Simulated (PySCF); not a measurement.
## Computed spin Hamiltonian

Compound: C4H10FSi (doublet state).
Z-matrix (Å and degrees, GFN2-xTB geometry), rows numbered from 1:
```
F 
C   1  1.3734
C   2  1.5357  1  110.40
C   3  1.4823  2  112.52  1   -64.68
C   4  1.4586  3  122.58  2  -114.51
Si  5  1.9374  4  109.79  3    83.33
H   2  1.0957  1  106.43  3   121.10
H   2  1.0947  1  106.63  3  -121.02
H   3  1.0915  2  108.00  1   173.05
H   3  1.0978  2  106.89  1    56.59
H   4  1.0765  3  117.36  2    54.90
H   5  1.0894  4  111.02  3  -157.31
H   5  1.0907  4  111.45  3   -36.31
H   6  1.4606  5  108.46  4    53.35
H   6  1.4645  5  107.70  4   -66.67
H   6  1.4638  5  109.60  4   174.24
```

The hyperfine couplings belong to this conformer and change with its torsions.

The species is `FCC[CH]C[SiH3]` [radical].

Method used: UKS B3LYP, pcH-1 on C F H Si, non-relativistic, mean-field spin-orbit, GIAO in PySCF. One conformer (not necessarily the lowest) at the GFN2-xTB geometry, without solvent, vibrations or thermal averaging. The geometry wasn't refined by DFT: couplings that depend on bond lengths, twists or pyramidal angles can differ widely from those at the functional's own minimum. No stability test was run, so a lower SCF solution isn't excluded.

```
g1, g2, g3        : 2.00200, 2.00264, 2.00302
g_iso             : 2.00255
Form of g         : rhombic: the two nearest values differ by 37 % of g3 − g1
⟨S²⟩              : 0.7540 (exact 0.7500)
α and β electrons : 29, 28
Total energy      : -547.74942 Eh
```

Hyperfine couplings atom by atom, in MHz; T1 to T3 are the principal values of the dipolar part; ρ(0) is the spin density at the nucleus:

```json
{"atom": "F1", "isotope": "19F", "a_iso": "11.4", "of which spin–orbit": "0.0", "T1": "-5.6", "T2": "0.0", "T3": "5.6", "Mulliken spin population": "0.00", "ρ(0) (bohr⁻³)": "0.0027"}
{"atom": "C2", "isotope": "13C", "a_iso": "62.3", "of which spin–orbit": "0.0", "T1": "-4.8", "T2": "-4.4", "T3": "9.2", "Mulliken spin population": "0.03", "ρ(0) (bohr⁻³)": "0.0554"}
{"atom": "C3", "isotope": "13C", "a_iso": "-30.8", "of which spin–orbit": "0.0", "T1": "-2.0", "T2": "-0.2", "T3": "2.1", "Mulliken spin population": "-0.08", "ρ(0) (bohr⁻³)": "-0.0274"}
{"atom": "C4", "isotope": "13C", "a_iso": "92.3", "of which spin–orbit": "-0.1", "T1": "-77.3", "T2": "-76.3", "T3": "153.6", "Mulliken spin population": "0.98", "ρ(0) (bohr⁻³)": "0.0822"}
{"atom": "C5", "isotope": "13C", "a_iso": "-31.2", "of which spin–orbit": "0.0", "T1": "-3.7", "T2": "0.5", "T3": "3.3", "Mulliken spin population": "-0.07", "ρ(0) (bohr⁻³)": "-0.0278"}
{"atom": "Si6", "isotope": "29Si", "a_iso": "-157.4", "of which spin–orbit": "0.2", "T1": "-22.1", "T2": "10.0", "T3": "12.1", "Mulliken spin population": "0.08", "ρ(0) (bohr⁻³)": "0.1773"}
{"atom": "H7", "isotope": "1H", "a_iso": "10.8", "of which spin–orbit": "0.0", "T1": "-2.8", "T2": "-1.8", "T3": "4.6", "Mulliken spin population": "0.01", "ρ(0) (bohr⁻³)": "0.0024"}
{"atom": "H8", "isotope": "1H", "a_iso": "-3.6", "of which spin–orbit": "0.0", "T1": "-5.1", "T2": "-1.6", "T3": "6.7", "Mulliken spin population": "0.00", "ρ(0) (bohr⁻³)": "-0.0008"}
{"atom": "H9", "isotope": "1H", "a_iso": "2.7", "of which spin–orbit": "0.0", "T1": "-4.6", "T2": "-3.5", "T3": "8.2", "Mulliken spin population": "0.00", "ρ(0) (bohr⁻³)": "0.0006"}
{"atom": "H10", "isotope": "1H", "a_iso": "85.7", "of which spin–orbit": "0.0", "T1": "-5.2", "T2": "-4.0", "T3": "9.2", "Mulliken spin population": "0.04", "ρ(0) (bohr⁻³)": "0.0192"}
{"atom": "H11", "isotope": "1H", "a_iso": "-60.1", "of which spin–orbit": "0.0", "T1": "-36.7", "T2": "0.1", "T3": "36.6", "Mulliken spin population": "-0.04", "ρ(0) (bohr⁻³)": "-0.0134"}
{"atom": "H12", "isotope": "1H", "a_iso": "44.7", "of which spin–orbit": "0.0", "T1": "-4.4", "T2": "-4.0", "T3": "8.4", "Mulliken spin population": "0.02", "ρ(0) (bohr⁻³)": "0.0100"}
{"atom": "H13", "isotope": "1H", "a_iso": "47.5", "of which spin–orbit": "0.0", "T1": "-4.3", "T2": "-3.8", "T3": "8.1", "Mulliken spin population": "0.02", "ρ(0) (bohr⁻³)": "0.0106"}
{"atom": "H14", "isotope": "1H", "a_iso": "-4.0", "of which spin–orbit": "0.0", "T1": "-3.2", "T2": "-1.5", "T3": "4.7", "Mulliken spin population": "0.00", "ρ(0) (bohr⁻³)": "-0.0009"}
{"atom": "H15", "isotope": "1H", "a_iso": "-3.6", "of which spin–orbit": "0.0", "T1": "-2.8", "T2": "-1.5", "T3": "4.3", "Mulliken spin population": "0.00", "ρ(0) (bohr⁻³)": "-0.0008"}
{"atom": "H16", "isotope": "1H", "a_iso": "32.9", "of which spin–orbit": "0.0", "T1": "-2.2", "T2": "-1.0", "T3": "3.2", "Mulliken spin population": "0.02", "ρ(0) (bohr⁻³)": "0.0074"}
```

Largest spin populations (Mulliken): C4 (+0.98), Si6 (+0.08), C3 (-0.08) and C5 (-0.07). C4 is the only atom above +0.15. The positive populations add up to 1.19 and the negative ones to -0.19, together 2S = 1. The angles at C4 add up to 359.2°, so it is planar; its axial dipolar tensor and the negative coupling of its proton fit spin in a p orbital normal to that plane.

Axes: g3 points within 5° of the C4–H11 bond.

Under fast tumbling the dipolar parts average out, and these isotropic splittings remain: 1 × 1H (H11, I = 1/2, 2 lines) with 2.14 mT, 2 × 1H (H12/H13, I = 1/2, 3 lines) with 1.65 mT, 2 × 1H (H9/H10, I = 1/2, 3 lines) with 1.58 mT, 1 × 19F (F1, I = 1/2, 2 lines) with 0.41 mT, 3 × 1H (H14/H15/H16, I = 1/2, 4 lines) with 0.30 mT and 2 × 1H (H7/H8, I = 1/2, 3 lines) with 0.13 mT.

Class means assume fast exchange of nuclei equivalent by connectivity; if that motion is slow, each nucleus keeps its own coupling. The three 1H nuclei of mean +8.4 MHz run from -4.0 to 32.9 MHz in the frozen geometry. The 1H value of +44.2 MHz is a mean of couplings from 2.7 to 85.7 MHz in this one geometry, not an average over conformers. The 1H value of +3.6 MHz is a mean of couplings from -3.6 to 10.8 MHz in this one geometry, not an average over conformers.

The 13C coupling of C4 (92.3 MHz) shows only in satellite lines or after enrichment, since that isotope makes up about 1.07 % of natural carbon.

The 29Si coupling of Si6 (-157.4 MHz) shows only in satellite lines or after enrichment, since that isotope makes up about 4.7 % of natural silicon.

On one thread of an Arm Neoverse V1 (shared host), this took 68 s of wall time (grids of density and orbitals included) and 0.96 GiB of memory at its peak.
